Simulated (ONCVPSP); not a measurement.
# PBEsol ONCV dataset for actinium, fully relativistic all-electron reference.

ONCVPSP 4.0.1 was run on this input:

```
# ATOM AND REFERENCE CONFIGURATION
# atsym  z   nc   nv     iexc    psfile
  Ac 89.00   13    5  -116133      upf
#
#   n    l    f
    1    0    2.00
    2    0    2.00
    2    1    6.00
    3    0    2.00
    3    1    6.00
    3    2   10.00
    4    0    2.00
    4    1    6.00
    4    2   10.00
    4    3   14.00
    5    0    2.00
    5    1    6.00
    5    2   10.00
    6    0    2.00
    6    1    6.00
    6    2    1.00
    7    0    1.50
    7    1    0.50
#
# PSEUDOPOTENTIAL AND OPTIMIZATION
# lmax
    3
#
#   l,   rc,      ep,       ncon, nbas, qcut
    0    2.15    0.00    4    7    4.40
    1    2.70    0.00    4    6    6.10
    2    4.00    0.00    4    8    4.70
    3    3.70    0.32    4    8    2.70
#
# LOCAL POTENTIAL
# lloc, lpopt,  rc(5),   dvloc0
    4    5    1.85    1.00
#
# VANDERBILT-KLEINMAN-BYLANDER PROJECTORs
# l, nproj, debl
    0    2    2.90
    1    2    2.00
    2    2    3.90
    3    2    2.80
#
# MODEL CORE CHARGE
# icmod, fcfact, rcfact
    0    0.00    0.00
#
# LOG DERIVATIVE ANALYSIS
# epsh1, epsh2, depsh
   -3.00    5.00    0.02
#
# OUTPUT GRID
# rlmax, drl
    6.00    0.01
#
# TEST CONFIGURATIONS
# ncnf
    4
# nvcnf
#   n    l    f
    5
    6    0    2.00
    6    1    6.00
    6    2    1.00
    7    0    2.00
    7    1    0.00
#
    5
    6    0    2.00
    6    1    6.00
    6    2    1.00
    7    0    1.00
    7    1    0.00
#
    5
    6    0    2.00
    6    1    6.00
    6    2    1.00
    7    0    0.00
    7    1    0.00
#
    6
    6    0    2.00
    6    1    6.00
    6    2    1.00
    7    0    0.00
    7    1    0.00
    5    3    1.00
#
```

Command:

```bash
oncvpspr.x < Ac.dat > Ac.out
```

Output (shortened: citation, most of the input echo, consistency checks and plot data are left out):

```
ONCVPSP  (Optimized Norm-Conservinng Vanderbilt PSeudopotential)
relativistic version 4.0.1

test_data: must have ncon+3 <= nbas <= ncon+5, l=   1
 for nproj=2
ERROR: test_data found   1 ERROR; stopping
```

The run stopped because the input breaks a rule of the program on the basis size: nbas must lie between ncon + 3 and ncon + 5.

The run took about 0.01 s on one core of a shared server CPU.
